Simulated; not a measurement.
No IV, configuration [Hg] 5f14 6p(1/2: 1, 3/2: 4) (not the ground configuration). Method: Dirac Kohn-Sham, BLYP, spin-unpolarised, spherical densities, finite nucleus; Fermi nuclear charge, rms radius 5.9 fm (estimated from 0.836 A^(1/3) + 0.57 fm); computed with a radial shooting solver on a logarithmic mesh with Libxc functionals.

Spin-orbit splittings of the eigenvalues, e(l+1/2) - e(l-1/2), with zeta = 2 splitting/(2l+1) and mean radii in bohr:

shell  occ.  splitting (eV)  zeta (eV)  <r> j=l-1/2  <r> j=l+1/2
2p        6            6488       4325      0.03804      0.04973
3p        6            1535       1023       0.1168       0.1377
3d       10           290.1      116.1       0.1180       0.1240
4p        6           420.3      280.2       0.2666       0.3060
4d       10           73.70      29.48       0.2991       0.3103
4f       14           20.72      5.919       0.2921       0.2974
5p        6           110.7      73.81       0.5611       0.6439
5d       10           16.23      6.492       0.7008       0.7289
5f       14           2.406     0.6873        1.007        1.041
6p        5           17.40      11.60        1.327        1.590

Time and hardware: the calculation behind this took 0.22 s of wall time on one thread (processor not recorded).
